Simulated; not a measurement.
`COC(F)C(F)F` + H₂ → `COCF` + `FCF` at 700 K and 1 bar (hydrogenolysis of a C–C bond).

Program: an electronic-structure code. Geometries: PBE0-D4/def2-TZVP. ΔE: electronic, gas phase. CCSD(T)/CBS is the MP2 limit (def2-TZVPP, def2-QZVPP) plus CCSD(T) − MP2 in def2-TZVPP, frozen cores. This one scheme is used for every species. One conformer a species, not always the lowest.

```json
{"species": "`COC(F)C(F)F`", "CCSD(T)/CBS energy (Eh)": "-491.69210", "H − E (kJ/mol)": "310.0", "S (J/(mol·K))": "483.1"}
{"species": "H₂", "CCSD(T)/CBS energy (Eh)": "-1.17544", "H − E (kJ/mol)": "46.8", "S (J/(mol·K))": "155.3"}
{"species": "`COCF`", "CCSD(T)/CBS energy (Eh)": "-254.05716", "H − E (kJ/mol)": "247.4", "S (J/(mol·K))": "371.6"}
{"species": "`FCF`", "CCSD(T)/CBS energy (Eh)": "-238.82660", "H − E (kJ/mol)": "120.2", "S (J/(mol·K))": "293.9"}
```

H − E and S are ideal-gas, rigid-rotor, harmonic terms from PBE0-D4/def2-TZVP, for one conformer and one mirror image of each species. For small species the MP2-based limit differs from directly extrapolated CCSD(T) by up to some mEh (0.8 for H₂); such offsets cancel only in part. 1 Eh = 2625.50 kJ/mol, R = 8.31446 J/(mol·K).

**Question.** By hand: ΔE, ΔH, ΔS and ΔG.

**Answer.** ΔE = (-254.05716) + (-238.82660) − (-491.69210) − (-1.17544) = -0.01622 Eh = -42.6 kJ/mol. Δ(H − E) = 247.4 + 120.2 − 310.0 − 46.8 = 10.8, so ΔH = -31.8 kJ/mol. ΔS = 371.6 + 293.9 − 483.1 − 155.3 = 27.1 J/(mol·K). ΔG = -31.8 − 700 × (27.1)/1000 = -50.8 kJ/mol.

**Question.** By hand: the equilibrium constant, and the temperature at which ΔG would vanish if ΔH and ΔS stayed fixed.

**Answer.** log₁₀ K = −ΔG/(RT ln 10) = 3.8. ΔH and −TΔS have one sign here, so there is no such temperature.

TΔS isn't small against ΔH here. A doubt of 5 kJ/mol in ΔE shifts log₁₀ K by 0.4 here. Other conformers and mirror images would add mixing entropy, several J/(mol·K) or more a flexible species. These are equilibria of isolated gas molecules and say nothing of rates. Largest T1 diagnostic: 0.012 (customary marks: 0.02 for closed shells, 0.045 for open ones).

Wall times of runs on species here (2 to 12 atoms): PBE0-D4/def2-TZVPP single point (4 runs), 0.05 to 2.2 s each on 2 to 8 threads; PBE0-D4/def2-TZVP relaxation (4 runs), 0.15 to 22 s each on 2 to 8 threads; CCSD(T)/def2-QZVPP single point (2 runs), 0.15 to 17 s each on 2 threads; MP2/def2-QZVPP single point (2 runs), 9.5 to 19 s each on 4 to 8 threads; CCSD(T)/def2-TZVPP single point (4 runs), 0.1 s to 5.7 min each on 2 to 8 threads; PBE0-D4/def2-TZVP vibrational analysis (4 runs), 0.15 s to 2.2 min each on 2 to 8 threads. They ran on Arm Neoverse V1 or Arm Neoverse V2 (where recorded). Some hosts were shared, and the program was a development build.
